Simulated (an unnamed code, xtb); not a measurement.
One start, two levels: Ge(CH3)3(OH), start shape: tetrahedral.

```xyz
15

Ge     0.2506    -0.2305     0.0137
C      0.8907     1.1263     1.4420
H      1.0574     0.6088     2.3867
H      1.8210     1.5893     1.1129
H      0.1311     1.8959     1.5790
C     -0.0658     0.7539    -1.7810
H      0.1599     1.8133    -1.6597
H      0.5829     0.3303    -2.5477
H     -1.1070     0.6369    -2.0816
C     -1.5172    -1.1097     0.6400
H     -2.1183    -1.3774    -0.2289
H     -1.2929    -2.0074     1.2164
H     -2.0720    -0.4080     1.2627
O      1.6211    -1.6179    -0.2327
H      1.6583    -2.0040    -1.1217
```
Charge 0, spin multiplicity 1.

With GFN2-xTB (xtb) the first stationary point (minimum) lies 9.96 kcal/mol below the start; the intended bonds are there, in a shape that is tetrahedral; point group Cs.

Problem. What does PBE0/def2-TZVP, restricted (unnamed code) give from the same start?

Solution. The same connectivity: the first stationary point (minimum) lies 16.1 kcal/mol below the start; the intended bonds are there, in a shape that is tetrahedral; point group Cs.
Bonds (Å): Ge1–C2 1.944, Ge1–C6 1.955, Ge1–C10 1.955, Ge1–O14 1.797, C2–H3 1.091, C2–H4 1.091, C2–H5 1.092, C6–H7 1.092, C6–H8 1.091, C6–H9 1.092, C10–H11 1.092, C10–H12 1.091, C10–H13 1.092, O14–H15 0.959; angles (°): C2–Ge1–C6 112.5, C2–Ge1–C10 112.4, C2–Ge1–O14 103.1, C6–Ge1–C10 110.9, C6–Ge1–O14 108.8, C10–Ge1–O14 108.8, Ge1–C2–H3 110.0, Ge1–C2–H4 110.0, Ge1–C2–H5 110.9, H3–C2–H4 108.5, H3–C2–H5 108.7, H4–C2–H5 108.7, Ge1–C6–H7 110.7, Ge1–C6–H8 110.1 (the first ones only).  Bonds are judged by distance (1.2 times the sum of covalent radii, 1.32 for bridging hydrogen, 1.5 where pieces are held stiffly; atoms across a flat four-ring of two O, N, S or halogen bridges, and doubly bridged s-block atoms, are not joined).
